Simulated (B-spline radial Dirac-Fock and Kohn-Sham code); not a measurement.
## Elastic scattering of 1.7 keV positrons by the Cf atom

The computed values come from an atomic code on a B-spline grid: relativistic (Dirac) partial waves in the static field of the Dirac-Fock atom, without polarisation or absorption potentials.

Input of the calculation (task.json; shells as n, l, electrons):

```json
{"items": [{
  "Z": 98,
  "q": 0,
  "cfg": [[1, 0, 2], [2, 0, 2], [2, 1, 6], [3, 0, 2], [3, 1, 6], [3, 2, 10], [4, 0, 2], [4, 1, 6], [4, 2, 10], [4, 3, 14], [5, 0, 2], [5, 1, 6], [5, 2, 10], [5, 3, 10], [6, 0, 2], [6, 1, 6], [7, 0, 2]],
  "A": 251,
  "rrms": 5.8435,
  "do": "elastic",
  "energies": [[1700.0, 1]],
  "theta": [0, 1, 2, 3, 5, 7, 10, 15, 20, 25, 30, 40, 50, 60, 70, 80, 90, 100, 110, 120, 130, 140, 150, 160, 170, 180]
}]}
```

Launch: `python xray2_run.py task.json out`

```
θ (°)  dσ/dΩ (a₀²/sr)
    0             346
    1             315
    2             244
    3             170
    5            76.0
    7            37.2
   10            15.0
   15            4.61
   20            2.14
   25            1.20
   30           0.744
   40           0.346
   50           0.190
   60           0.117
   70          0.0784
   80          0.0558
   90          0.0417
  100          0.0326
  110          0.0264
  120          0.0222
  130          0.0192
  140          0.0172
  150          0.0157
  160          0.0148
  170          0.0143
  180          0.0141
```

Q: What integrated cross sections go with this distribution?

A: The total elastic cross section is 9.22 a₀², the first transport cross section 0.658 a₀² and the second, weighted with (3/2) sin²θ, 1.25 a₀². The mean deflection is ⟨1 − cos θ⟩ = 0.0713, and 1.6 % of the collisions scatter beyond 90°.

Phase shifts modulo π (rad) for κ = −1 to −5: 1.141, -0.792, 0.109, 0.778, 1.279.
